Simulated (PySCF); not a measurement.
Heteroatom series: fused [3,2-b] biheterole. Gas-phase values, no solvent. Strings in code marks are SMILES.

Computed with PBE-D3(BJ)/def2-TZVP // PBE-D3(BJ)/def2-SVP (PySCF). All candidates: neutral, multiplicity 1. Delta-SCF ions had no search for a lower state. Excitations are Tamm–Dancoff values on a coarser integration grid. The basis has no diffuse functions, so Rydberg states are missing or too high.

The T1 excitation (TDA) is 1.47 eV and the adiabatic ionisation energy (no zero-point term) comes out as 8.35 eV. The vertical ionisation energy (Delta-SCF) is 8.62 eV.

### Question
Name which member has these values.
A) `F[Si]1(F)C=CC2=C1C=C[Si]2(F)F`
B) `c1cc2occc2o1`
C) `[CH]1=C[C]2=[C](C=[CH][AlH]2)[AlH]1`
D) `[CH]1=C[C]2=[C](C=[CH][GeH2]2)[GeH2]1`

### Answer
A, `F[Si]1(F)C=CC2=C1C=C[Si]2(F)F`. The others give `c1cc2occc2o1`: 3.24 eV, 7.81 eV, 7.91 eV; `[CH]1=C[C]2=[C](C=[CH][AlH]2)[AlH]1`: 1.14 eV, 7.37 eV, 7.58 eV; `[CH]1=C[C]2=[C](C=[CH][GeH2]2)[GeH2]1`: 1.84 eV, 7.50 eV, 7.67 eV
